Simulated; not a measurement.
Saddle point of CH$_{5}$AlOS, closed shell (CH₅AlOS ([CH3][O][AlH][SH]) → CH₃AlO ([CH2]1[O][AlH]1) + H₂S (still joined by a long Al–S bond); bonds formed: Al1–C4, S2–H5; bonds broken: C4–H5; bonds weakened to dative contacts: Al1–S2), PBE0-D4/def2-TZVP structure:

```xyz
9
angstrom
Al -0.4099 -0.9319 0.1312
S 0.9632 -0.3219 -1.7577
O -1.6414 0.2701 0.0270
C -0.5474 0.9047 0.7479
H 0.8384 0.4720 -0.5409
H -0.2765 -2.4294 0.5788
H 2.0995 -0.8778 -1.3006
H -0.7660 1.0507 1.8104
H -0.2600 1.8634 0.3039
```

Energies are electronic, without zero-point energy. Barriers and step energies count from the start structure reached by relaxing down the imaginary mode; all methods use the PBE0-D4 structures, on which another method's saddle can fall below an end. Program: an electronic-structure code. Basis: def2-TZVPP, with def2-QZVPP for the basis limit. Cores are frozen in the correlated methods. B3LYP uses VWN-RPA correlation. Extrapolation: Hartree–Fock as exp(−7.88 √X), correlation as X^−2.97.

```
      method  barrier (eV)  step energy (eV)
       SPW92         2.630             2.649
      PBE-D4         2.786             2.681
     BLYP-D4         3.001             2.784
   r2SCAN-D4             ?             2.833
      B97M-V         3.133             2.895
     PBE0-D4         3.058             2.862
    B3LYP-D4         3.211             2.928
  r2SCAN0-D4         3.181             2.957
    BHLYP-D4         3.526             3.125
CAM-B3LYP-D4             ?             2.986
     wB97X-V         3.270             2.921
     wB97M-V             ?             2.891
      B2PLYP         3.274             2.963
    PBE-QIDH         3.246             2.973
  RPA on PBE         3.201             2.842
          HF         4.068             3.409
         MP2         3.245             2.950
        CCSD         3.413             3.005
     CCSD(T)         3.267             2.924
```

Question: Fill in the withheld barriers. (Judge from chemistry; the value comes from the calculation.)

Answer: By the calculation: CAM-B3LYP-D4 3.325; r2SCAN-D4 2.982; wB97M-V 3.216 eV. Each is the energy of the saddle less that of the start structure, by the same method.

For comparison, the barrier by CCSD(T) at an estimated basis limit (MP2 extrapolated from triple and quadruple zeta, plus CCSD(T) − MP2 in triple zeta) is 3.253 eV.

The T1 diagnostic stays at or below 0.016.

Labels in which every atom is bracketed show which atoms are joined, not bond orders.

For scale, one of the runs: CCSD(T)/def2-TZVPP, 216 basis functions, launched by `dft run in.yaml --threads 4 --pin off --events-out ev --progress --plain --max-ram 9574MiB`. Time: 43 s of wall clock on 4 CPU threads of an Arm Neoverse V2; the host was shared. Peak host memory: 3 GiB.
